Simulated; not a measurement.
Species: sum formula H4SiO3, net charge 0, singlet state. SMILES: O[SiH](O)O
Coordinates optimised at B3LYP-D3(BJ)/def2-TZVP:
```
Si
O 1 1.6348
H 2 0.9613 1 118.22
O 1 1.6377 2 109.18 3 45.11
H 4 0.9606 1 117.30 2 -147.25
O 1 1.6461 2 114.28 3 -72.19
H 6 0.9602 1 118.55 2 -64.93
H 1 1.4697 2 104.43 3 166.63
```

Computed values are from the program. Valence correlation only, unless marked. UHF or UKS for open shells. Spin-orbit coupling is left out. Non-relativistic. CBS(X,Y): correlation extrapolated as X^-3; Hartree-Fock from the larger set.

| Quantity | Value |
|---|---|
| atomisation energy De | 758.1 kcal/mol at CCSD(T)/CBS(cc-pV(T+d)Z,cc-pV(Q+d)Z) |
| total energy | -517.1590 Eh at CCSD(T)/CBS(cc-pV(T+d)Z,cc-pV(Q+d)Z) |
| dipole moment | 1.55 D at CCSD(T)/aug-cc-pV(D+d)Z |
| T1 diagnostic | 0.011 at CCSD/cc-pV(Q+d)Z |
